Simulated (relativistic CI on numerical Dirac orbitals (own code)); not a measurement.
# Line list: Electric-dipole lines, Mt LXXXVIII

Computed by Dirac-Coulomb-Breit CI, orbitals from a KLI potential per configuration, model QED (radiative potential, 1s self-energy scaled to tabulated hydrogen-like ionisation energies), unscaled Slater integrals (own radial code, finite nucleus).

CI space (outside the closed core [Ne]): 3s2.3p6.3d4, 3s2.3p5.3d5, 3s2.3p4.3d6, 3s.3p6.3d5, 3p6.3d6, 3s.3p5.3d6, 3s2.3p6.3d3.4s, 3s2.3p6.3d3.4p, 3s2.3p4.3d5.4s, 3s2.3p6.3d3.4d, 3s2.3p5.3d4.4s, 3s2.3p6.3d3.4f, 3s2.3p4.3d5.4p, 3s2.3p6.3d2.4s2, 3s2.3p5.3d4.4p, 3s2.3p6.3d2.4s.4p, 3s2.3p6.3d2.4s.4d, 3s2.3p6.3d3.5s, 3s2.3p6.3d2.4p2, 3s2.3p5.3d3.4s2, 3s.3p6.3d4.4s, 3s2.3p6.3d3.5p, 3s2.3p6.3d2.4p.4d, 3s2.3p5.3d3.4s.4p, 3s2.3p6.3d3.5d, 3s2.3p6.3d3.5g, 3p6.3d5.4s. Levels of other configurations are missing.

| λ vac (Å) | Lower | Upper | A (s⁻¹) | log gf | S velocity/length |
| --- | --- | --- | --- | --- | --- |
| 4.0852 | 3s2.3p6.3d4 3H_5 [10] | 3s2.3p5.3d5 3F°_4 [368] | 7.88e+13 | 0.25 | 0.93 |
| 4.0886 | 3s2.3p6.3d4 3G_4 [14] | 3s2.3p5.3d5 3D°_3 [371] | 8.16e+13 | 0.16 | 0.94 |
| 4.0894 | 3s2.3p6.3d4 5D_2 [6] | 3s2.3p5.3d5 3D°_3 [366] | 4.11e+13 | -0.14 | 0.98 |
| 4.0925 | 3s2.3p6.3d4 3F_3 [13] | 3s2.3p5.3d5 3F°_2 [369] | 7.90e+13 | 0.00 | 0.93 |
| 4.0947 | 3s2.3p6.3d4 3H_4 [8] | 3s2.3p5.3d5 3D°_3 [366] | 7.18e+13 | 0.10 | 0.94 |
| 4.1019 | 3s2.3p6.3d4 1I_6 [11] | 3s2.3p5.3d5 3G°_5 [367] | 1.37e+14 | 0.58 | 0.92 |
| 4.1161 | 3s2.3p6.3d4 5D_1 [2] | 3s2.3p5.3d5 3P°_2 [349] | 5.13e+13 | -0.19 | 0.97 |
| 4.1253 | 3s2.3p6.3d4 1G_4 [3] | 3s2.3p5.3d5 3D°_3 [350] | 1.24e+14 | 0.34 | 0.94 |
| 4.1461 | 3s2.3p6.3d4 3F_3 [5] | 3s2.3p5.3d5 3D°_3 [350] | 5.03e+13 | -0.04 | 0.98 |
| 4.1521 | 3s2.3p6.3d4 1D_2 [4] | 3s2.3p5.3d5 3P°_2 [349] | 6.96e+13 | -0.05 | 0.97 |
| 4.1557 | 3s2.3p6.3d4 3F_4 [17] | 3s2.3p5.3d5 3F°_4 [368] | 7.81e+13 | 0.26 | 1.00 |
| 4.1585 | 3s2.3p6.3d4 3F_3 [5] | 3s2.3p5.3d5 3P°_2 [349] | 5.89e+13 | -0.12 | 0.94 |
| 4.1659 | 3s2.3p6.3d4 3H_4 [8] | 3s2.3p5.3d5 3H°_5 [358] | 3.22e+13 | -0.04 | 1.00 |
| 4.1699 | 3s2.3p6.3d4 3F_4 [17] | 3s2.3p5.3d5 3G°_5 [367] | 3.85e+13 | 0.04 | 1.05 |
| 4.1713 | 3s2.3p6.3d4 3G_4 [14] | 3s2.3p5.3d5 3H°_4 [363] | 6.44e+13 | 0.18 | 0.96 |
| 4.1749 | 3s2.3p6.3d4 3H_5 [10] | 3s2.3p5.3d5 3H°_5 [358] | 4.52e+13 | 0.11 | 0.96 |
| 4.1817 | 3s2.3p6.3d4 3H_5 [10] | 3s2.3p5.3d5 3F°_4 [356] | 3.81e+13 | -0.05 | 0.93 |
| 4.1835 | 3s2.3p6.3d4 1I_6 [11] | 3s2.3p5.3d5 3H°_6 [357] | 6.87e+13 | 0.37 | 0.97 |
| 4.1899 | 3s2.3p6.3d4 3H_4 [8] | 3s2.3p5.3d5 3D°_3 [355] | 4.62e+13 | -0.07 | 0.94 |
| 4.2958 | 3s2.3p5.3d5 3H°_6 [38] | 3s.3p6.3d5 3G_5 [382] | 8.03e+13 | 0.39 | 0.97 |
| 4.3023 | 3s2.3p5.3d5 3F°_4 [18] | 3s.3p6.3d5 3D_3 [354] | 1.36e+14 | 0.42 | 0.98 |
| 4.3097 | 3s2.3p5.3d5 5F°_5 [39] | 3s.3p6.3d5 3F_4 [380] | 1.16e+14 | 0.46 | 0.98 |
| 4.3147 | 3s2.3p5.3d5 7P°_4 [32] | 3s.3p6.3d5 7S_3 [374] | 1.24e+14 | 0.38 | 0.99 |
| 4.3187 | 3s2.3p5.3d5 3I°_7 [40] | 3s.3p6.3d5 3H_6 [379] | 6.52e+13 | 0.37 | 0.95 |
| 11.909 | 3s2.3p6.3d4 3H_4 [8] | 3s2.3p5.3d5 3G°_3 [122] | 5.73e+12 | -0.07 | 0.84 |
| 11.945 | 3s2.3p6.3d4 3F_4 [17] | 3s2.3p5.3d5 3D°_3 [140] | 9.92e+12 | 0.17 | 0.82 |
| 11.952 | 3s2.3p6.3d4 1I_6 [11] | 3s2.3p5.3d5 1H°_5 [126] | 8.80e+12 | 0.32 | 0.78 |
| 11.954 | 3s2.3p6.3d4 5D_2 [6] | 3s2.3p5.3d5 5P°_1 [117] | 9.51e+12 | -0.21 | 0.89 |
| 11.966 | 3s2.3p6.3d4 1D_2 [4] | 3s2.3p5.3d5 3D°_1 [68] | 9.82e+12 | -0.20 | 0.84 |
| 11.982 | 3s2.3p6.3d4 3H_6 [26] | 3s2.3p5.3d5 3G°_5 [180] | 1.01e+13 | 0.38 | 0.80 |
| 11.987 | 3s2.3p6.3d4 3F_3 [5] | 3s2.3p5.3d5 3D°_2 [69] | 9.25e+12 | 0.00 | 0.83 |
| 11.996 | 3s2.3p5.3d5 3F°_4 [18] | 3s2.3p4.3d6 3F_4 [141] | 6.20e+12 | 0.08 | 0.93 |
| 12.003 | 3s2.3p6.3d4 1G_4 [3] | 3s2.3p5.3d5 1G°_4 [64] | 9.78e+12 | 0.28 | 0.94 |
| 12.004 | 3s2.3p6.3d4 5D_1 [2] | 3s2.3p5.3d5 3D°_1 [60] | 1.01e+13 | -0.18 | 0.93 |
| 12.023 | 3s2.3p6.3d4 3H_5 [10] | 3s2.3p5.3d5 3G°_4 [120] | 7.99e+12 | 0.19 | 0.82 |
| 12.034 | 3s2.3p6.3d4 1G_4 [3] | 3s2.3p5.3d5 3F°_3 [63] | 7.43e+12 | 0.05 | 0.83 |
| 12.058 | 3s2.3p6.3d4 3F_3 [5] | 3s2.3p5.3d5 3F°_3 [67] | 7.58e+12 | 0.06 | 0.93 |
| 12.088 | 3s2.3p6.3d4 3P_0 [1] | 3s2.3p5.3d5 3D°_1 [23] | 8.97e+12 | -0.23 | 0.93 |
| 12.113 | 3s2.3p6.3d4 1D_2 [4] | 3s2.3p5.3d5 3D°_2 [66] | 8.21e+12 | -0.04 | 0.96 |
| 12.220 | 3s2.3p5.3d5 3I°_7 [40] | 3s2.3p4.3d6 3I_7 [206] | 6.32e+12 | 0.33 | 0.92 |
| 12.231 | 3s2.3p6.3d4 3H_5 [10] | 3s2.3p5.3d5 3H°_5 [110] | 6.91e+12 | 0.23 | 0.93 |
| 12.241 | 3s2.3p6.3d4 3F_4 [17] | 3s2.3p5.3d5 3F°_4 [135] | 7.18e+12 | 0.16 | 0.93 |
| 12.253 | 3s2.3p6.3d4 1I_6 [11] | 3s2.3p5.3d5 1I°_6 [112] | 7.54e+12 | 0.34 | 0.94 |
| 12.390 | 3s2.3p6.3d4 1G_4 [3] | 3s2.3p5.3d5 3G°_5 [56] | 2.04e+12 | -0.29 | 1.02 |
| 12.467 | 3s2.3p6.3d4 3F_3 [5] | 3s2.3p5.3d5 3G°_4 [58] | 2.98e+12 | -0.20 | 0.96 |

Terms are leading LS components. Brackets give the number of a level in order of energy, since labels repeat. The list gives strong lines, with weight on those to low levels, among the lowest 400 of 9888 levels, so that lines to higher ones, which can be the strongest, are missing. Levels whose partners in the same complex of configurations lie outside the list can be far off, and so can their lines. Rates are taken at the computed energies, electric ones in the length gauge. A velocity-to-length ratio far from 1 marks an uncertain rate.

At this charge energies of transitions that change n are usually good to better than 1 %, and those within a shell (Δn = 0) to a few per cent.

LS names give the leading component of a level, which can be under half, so a name can repeat, a term be missing and a line seem to break the LS rules.

Run time: the run behind this took 25 s of wall time on one thread (processor not recorded).
